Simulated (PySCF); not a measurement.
Adding and removing an electron: BAt

RHF-SCS-MP2; basis B def2-SVP, At def2-SVP with ECP60; scalar-relativistic core potentials; PySCF 2.14. Neutral (RHF): singlet (closed shell), Re = 2.233 Å, ωe = 545 cm⁻¹, De = 3.00 eV.

BAt⁺ (UHF): doublet (σ ↑), Re = 2.054 Å, ωe = 771 cm⁻¹. The energies at the minima are -286.08675 hartree for BAt and -285.76783 for BAt⁺.

**Question.** Work out the adiabatic ionisation energy, without and with harmonic zero-point energies (1 hartree = 27.2114 eV, 1 eV = 8065.5 cm⁻¹), and the change of the bond length.

**Answer.** At SCS-MP2: 0.31892 hartree = 8.678 eV between the minima; the zero-point term (771.0 − 545.0)/2 cm⁻¹ = +0.014 eV makes it 8.692 eV. Re changes by -17.9 pm against the neutral. The electron leaves a σ orbital, and the shorter bond of the ion fits an antibonding orbital, or a change in how ionic the bond is.

Correlated steps freeze 5 core orbitals. Correlated levels converge slowly with the basis: in double zeta they bind strong bonds too weakly, by up to about 1 eV, and carry superposition errors of some tenths. Spin–orbit coupling is left out, which matters for elements this heavy, above all for dissociation energies. Where the molecule has an RHF reference, its open-shell atoms are computed with UHF. States were picked by a PBE0 search and need not be the measured ground states.

Neutral and ion stand on different kinds of reference determinant, which adds to the error of the difference.
